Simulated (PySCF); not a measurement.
A series of related molecules.

All values: B3LYP/def2-SVPD (PySCF) at GFN2-xTB geometries, gas phase, one conformer each. Core orbitals are frozen in the response; Δα² is half the sum of the squared differences of the principal polarisabilities.

Task: Rank by HOMO–LUMO gap, lowest first.
A. `F[C@@]1([SiH2]CS1)C[SiH3]`
B. `C[C@](SC)([SiH3])F`
C. `CS[C@](F)([SiH3])[SiH2][SiH3]`
D. `CO[C@@](F)([SiH3])C[SiH3]`

Result: A (5.52 eV), C (5.95 eV), B (6.46 eV), D (7.82 eV).

Task: Rank by dipole moment, lowest first.
A. `[CH3:1][S:2][C@:3]([F:4])([SiH3:5])[SiH2:6][SiH3:7]` with C1–S2–C3–F4 60°, S2–C3–Si6–Si7 -58°
B. `[CH3:1][O:2][C@@:3]([F:4])([SiH3:5])[CH2:6][SiH3:7]` with C1–O2–C3–F4 64°, O2–C3–C6–Si7 177°
C. `[F:1][C@:2]1([CH2:3][SiH3:4])[SiH2:5][CH2:6][S:7]1` with F1–C2–C3–Si4 -55°
D. `[CH3:1][S:2][C@@:3]([F:4])([SiH3:5])[CH2:6][SiH3:7]` with C1–S2–C3–F4 -54°, S2–C3–C6–Si7 65°

Result: A (1.14 D), D (1.43 D), B (1.71 D), C (2.38 D).

Task: Rank by mean static polarisability, lowest first.
A. `CS[C@](C)(F)[SiH3]`
B. `CS[C@@](F)([SiH3])C[SiH3]`
C. `CS[C@](F)([SiH3])[SiH2][SiH3]`
D. `CO[C@@](F)([SiH3])C[SiH3]`
E. `C([C@@]1(F)[SiH2]CS1)[SiH3]`

Result: A (12.98 Å³), D (14.36 Å³), E (16.19 Å³), B (16.91 Å³), C (19.65 Å³).

All values together:

```json
{"SMILES": "CS[C@@](F)([SiH3])C[SiH3]", "change": "parent", "formula": "C3H11FSSi2", "μ (D)": "1.43", "HOMO (eV)": "-6.44", "LUMO (eV)": "-0.09", "α (Å³)": "16.91", "Δα (Å³)": "4.52", "electrons": "82", "α per electron (Å³)": "0.206"}
{"SMILES": "F[C@]1(C[SiH3])[SiH2]CS1", "change": "ring closed by a new Si-C bond", "formula": "C3H9FSSi2", "μ (D)": "2.38", "HOMO (eV)": "-6.57", "LUMO (eV)": "-1.06", "α (Å³)": "16.19", "Δα (Å³)": "4.94", "electrons": "80", "α per electron (Å³)": "0.202"}
{"SMILES": "CO[C@@](F)([SiH3])C[SiH3]", "change": "S replaced by O", "formula": "C3H11FOSi2", "μ (D)": "1.71", "HOMO (eV)": "-7.78", "LUMO (eV)": "0.03", "α (Å³)": "14.36", "Δα (Å³)": "3.08", "electrons": "74", "α per electron (Å³)": "0.194"}
{"SMILES": "CS[C@](C)(F)[SiH3]", "change": "terminal Si group replaced by H", "formula": "C3H9FSSi", "μ (D)": "1.50", "HOMO (eV)": "-6.43", "LUMO (eV)": "0.02", "α (Å³)": "12.98", "Δα (Å³)": "4.08", "electrons": "66", "α per electron (Å³)": "0.197"}
{"SMILES": "CS[C@](F)([SiH3])[SiH2][SiH3]", "change": "C replaced by Si", "formula": "C2H11FSSi3", "μ (D)": "1.14", "HOMO (eV)": "-6.53", "LUMO (eV)": "-0.58", "α (Å³)": "19.65", "Δα (Å³)": "6.07", "electrons": "90", "α per electron (Å³)": "0.218"}
```

Conformers: `[CH3:1][S:2][C@@:3]([F:4])([SiH3:5])[CH2:6][SiH3:7]` with C1–S2–C3–F4 -54°, S2–C3–C6–Si7 65°; `[F:1][C@:2]1([CH2:3][SiH3:4])[SiH2:5][CH2:6][S:7]1` with F1–C2–C3–Si4 -55°; `[CH3:1][O:2][C@@:3]([F:4])([SiH3:5])[CH2:6][SiH3:7]` with C1–O2–C3–F4 64°, O2–C3–C6–Si7 177°; `[CH3:1][S:2][C@:3]([CH3:4])([F:5])[SiH3:6]` with C1–S2–C3–C4 63°; `[CH3:1][S:2][C@:3]([F:4])([SiH3:5])[SiH2:6][SiH3:7]` with C1–S2–C3–F4 60°, S2–C3–Si6–Si7 -58°.

Task: Give the shifts from the parent, `CS[C@@](F)([SiH3])C[SiH3]`.

Result: 
```json
{"SMILES": "F[C@]1(C[SiH3])[SiH2]CS1", "change in μ (D)": "+0.95", "change in HOMO (eV)": "-0.13", "change in LUMO (eV)": "-0.97", "change in mean α (Å³)": "-0.72"}
{"SMILES": "CO[C@@](F)([SiH3])C[SiH3]", "change in μ (D)": "+0.28", "change in HOMO (eV)": "-1.34", "change in LUMO (eV)": "+0.12", "change in mean α (Å³)": "-2.55"}
{"SMILES": "CS[C@](C)(F)[SiH3]", "change in μ (D)": "+0.07", "change in HOMO (eV)": "+0.01", "change in LUMO (eV)": "+0.11", "change in mean α (Å³)": "-3.93"}
{"SMILES": "CS[C@](F)([SiH3])[SiH2][SiH3]", "change in μ (D)": "-0.29", "change in HOMO (eV)": "-0.09", "change in LUMO (eV)": "-0.49", "change in mean α (Å³)": "+2.74"}
```

Time and hardware: 5 timed runs behind this (TDDFT B3LYP/def2-SVPD; inputs of 15 to 18 atoms) needed 54 to 93 s of wall time each (median 63 s), on one thread of Intel Xeon or Intel Xeon at 2.5 GHz. The hosts were shared, so the times are rough.
